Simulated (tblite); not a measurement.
Species: C3H6ClO2Si (doublet state).
SMILES with atom numbers: `[Cl:1][C@@H:2]1[CH:3][O:4][SiH2:5][O:6][CH2:7]1` (hydrogens: H8 on C2; H9 on C3; H10, H11 on Si5; H12, H13 on C7)

Cartesian coordinates in Å at the GFN2-xTB level; atoms count from 1:
```xyz
13
C3H6ClO2Si angstrom
Cl    -1.1506    1.0989   -1.7601
C     -1.1948    0.1143   -0.0502
C     -0.5789    0.9433    0.9259
O      0.7424    1.0431    1.0284
Si     1.7668    0.1779    0.0508
O      0.9010   -1.0672   -0.5306
C     -0.4824   -1.1890   -0.3658
H     -2.2627   -0.0206    0.0851
H     -1.1339    1.6847    1.4804
H      2.7627   -0.3165    0.9833
H      2.1887    1.0406   -1.0393
H     -0.8858   -1.6221   -1.2871
H     -0.6769   -1.8867    0.4616
```

Structure optimised with GFN2-xTB, isolated species. This method treats the open shell by occupation alone, without spin polarisation.

Take the most abundant isotopes and a rigid rotor. The values belong to one conformer with, in the numbering `[Cl:1][C@@H:2]1[CH:3][O:4][SiH2:5][O:6][CH2:7]1`, Cl1–C2–C3–O4 -79°, C2–C3–O4–Si5 -2°, C3–O4–Si5–O6 -20°, O4–Si5–O6–C7 9°.

Give the principal moments of inertia and the rotational constants in GHz.

Ia = 177.79, Ib = 333.35, Ic = 362.73 u·Å²; 505379 MHz·u·Å²/I gives 2842, 1516 and 1393 MHz, that is A = 2.8425, B = 1.5161, C = 1.3933 GHz.

What kind of rotor is it?

An asymmetric top. Ray's parameter κ = (2B − A − C)/(A − C) = -0.831; −1 is the prolate and +1 the oblate limit.

What does the inertial defect say?

Not planar: Δ = Ic − Ia − Ib = -148.41 u·Å². For a rigid frame Δ = −2 Σ m c², so Σ m c² = 74.21 u·Å² lies off the ab plane: 13.71 from hydrogen and 60.50 from heavier atoms. The atom farthest from that plane is 2.06 Å away.

List the rotational levels J(Ka,Kc) to J = 2 (MHz).

Above 0(0,0):
J = 1: 1(0,1) 2909, 1(1,1) 4236, 1(1,0) 4359
J = 2: 2(0,2) 8720, 2(1,2) 9932, 2(1,1) 10300, 2(2,1) 14279, 2(2,0) 14287
Those of J = 1 are B + C, A + C and A + B.

For this open shell read J as N, the rotation without spin; fine and hyperfine splittings come on top. Its GFN2-xTB frequencies are all real (lowest 58 cm⁻¹). Constants of a rigid frame at the computed geometry: no zero-point averaging, no centrifugal distortion.

Wall time of the runs with 13 atoms in the input: GFN2-xTB harmonic vibrations run, 0.35 s; GFN2-xTB geometry optimisation, 0.89 s. They ran on one thread of Arm Neoverse V2. This isn't a like-for-like benchmark. The hosts were shared with other jobs.
